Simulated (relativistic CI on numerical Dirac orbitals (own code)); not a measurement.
## Hyperfine structure of Th, mass number 229

Computed by Dirac-Coulomb-Breit CI, KLI orbitals optimised for each configuration, a model potential for QED, valence Slater integrals scaled by 0.85, P86 correlation energy added to each configuration (own radial code, finite nucleus).

Configurations in the expansion (outside the closed core [Rn]): 6d2 7s2, 6d3 7s, 6d 7s2 5f, 6d 7s2 7p, 6d2 7s 7p, 6d4, 6d2 7s 5f, 6d3 7p, 6d2 7s 7d, 6d 7s2 6f, 6d3 5f, 6d 7s 5f 7p, 7s 5f2 7p, 7s 5f 7p2, 6d 5f 7p2, 6d 5f2 7p, 6d 5f 7p 7d, 7s2 5f 7p, 7s 5f 7p 7d, 7s2 7p2, 7s 7p3, 7s 7p2 7d, 6d2 7p2, 6d 7p3. Double excitations out of closed p, d and f shells are left out; levels of such configurations are missing from the list, as are those of other unlisted configurations, and high levels can miss mixing partners. These lack a partner that the ground configuration has and come out too high: 6d 7s2 6f.

Nuclear spin I = 5/2, μ = 0.46 μN, Q = 3.11 b (tables of Stone and Pyykkö). The electronic factors are computed for point nuclear moments, without core polarisation; leaving it out makes A of s and p electrons in near-neutral atoms 20 to 40 % too small, and it can dominate for d and f shells.

| Level | E (eV) | A (MHz) | B (MHz) |
| --- | --- | --- | --- |
| 6d2 7s2 3F_2 | 0.0000 | 77.78 | 330 |
| 6d2 7s2 3F_3 | 0.2547 | 64.79 | 305 |
| 6d2 7s2 3P_1 | 0.3605 | 231 | 341 |
| 6d2 7s2 3F_4 | 0.4796 | 76.16 | 756 |
| 6d3 7s 5F_1 | 0.7202 | -851.5 | -231 |
| 6d2 7s2 1D_2 | 0.7549 | 104.2 | -430 |
| 6d3 7s 5F_2 | 0.7802 | 141.1 | -260 |
| 6d3 7s 5F_3 | 0.8667 | 337.3 | -450 |

Levels with J = 0, under 50 % of one LS term, or S terms without an open s electron are left out. Small factors come from cancelling terms and can be off by tens of per cent or more.

Correlation outside the listed configurations is missing or only estimated: errors of thousands of cm⁻¹ between configurations and terms are usual at this charge. Rates and lifetimes follow the computed energies and can be off by large factors. The fine structure of a lone outer electron comes out too small, for d and f at times inverted, and misplaced configurations move strength between like terms. 20 of the 35 excited levels that our extract of the measured tables holds in this range could be paired (the sources list more); they are missed by 670 cm⁻¹ on average and 1423 at most, and levels without a partner can miss by more. Some levels of the ground configuration have no partner and can miss by 10 % or more.

**Question.** Give the hyperfine levels of 6d2 7s2 3F_2 relative to its centre of gravity.

**Answer.** With K = F(F + 1) − I(I + 1) − J(J + 1), E = AK/2 + B[¾K(K + 1) − I(I + 1)J(J + 1)]/[2I(2I − 1)J(2J − 1)]: F = 1/2: -313.6, F = 3/2: -345.3, F = 5/2: -315.8, F = 7/2: -101.3, F = 9/2: 471.3 MHz.

LS names give the leading component of a level, which can be under half, so a name can repeat, a term be missing and a line seem to break the LS rules.

The calculation behind this took 5.4 s on one thread of Arm Neoverse V2. The host was shared with other jobs, which can slow a run.
